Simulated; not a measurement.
Reactions of `C[O][Ge]([CH3])([OH])[Cl]`.

Computed with an electronic-structure code on PBE0-D4/def2-TZVP structures; ΔE is electronic, products minus reactants. CBS: MP2 limit from def2 TZ/QZ plus the TZ coupled-cluster correction, frozen cores. DFT in def2-TZVPP. B3LYP here is the variant with VWN-RPA as its local correlation; programs differ in this. Elements past krypton have def2 core potentials. For Ge, In, Se outer-core shells are correlated without core-valence functions, which leaves a few kJ/mol of doubt a bond. Scalar relativity is left out up to krypton. One conformer a species, not always the lowest.

```tsv
reaction	B3LYP-D4 (kJ/mol)	HF/CBS(def2) (kJ/mol)	CCSD/CBS(def2) (kJ/mol)	MP2/CBS(def2) (kJ/mol)
`C[O][Ge]([CH3])([OH])[Cl]` + `C[NH][In]([Cl])[Cl]` → `C[N](C)[In]([Cl])[Cl]` + `C[O][GeH]([OH])[Cl]`	76	76	80	82
`C[O][Ge]([CH3])([OH])[Cl]` + `CC(O)(O)F` → `COC(C)(O)F` + `[CH3][Ge]([OH])([OH])[Cl]`	1	1	-1	-2
`C[O][Ge]([CH3])([OH])[Cl]` + `[SiH3]S` → `CS[SiH3]` + `C[O][GeH]([OH])[Cl]`	63	61	68	68
`C[O][Ge]([CH3])([OH])[Cl]` + `CC[Se]C` → `C[O][Ge]([CH3])([Cl])[Se]C` + ethanol	17	31	27	30
`C[O][Ge]([CH3])([OH])[Cl]` + `OC1(O)BC1` → `COC1(O)BC1` + `[CH3][Ge]([OH])([OH])[Cl]`	-9	-10	-11	-12
```

(1) Give the CCSD(T)/CBS values in the same order. (An estimate is asked.)

Largest T1 diagnostic: 0.014, for `C[N](C)[In]([Cl])[Cl]`.

Results:

(1) The program gave: 80, -1, 68, 27, -11 kJ/mol.

Wall-clock times of runs on species here: PBE0-D4/def2-TZVP vibrational analysis (10 runs), 28 s to 20 min each. They ran on 2 to 4 threads of various AMD EPYC, Arm Neoverse and Intel Xeon processors (where recorded), plus one NVIDIA H100 GPU for 2 of the runs. Some shared hosts and GPUs; development build.
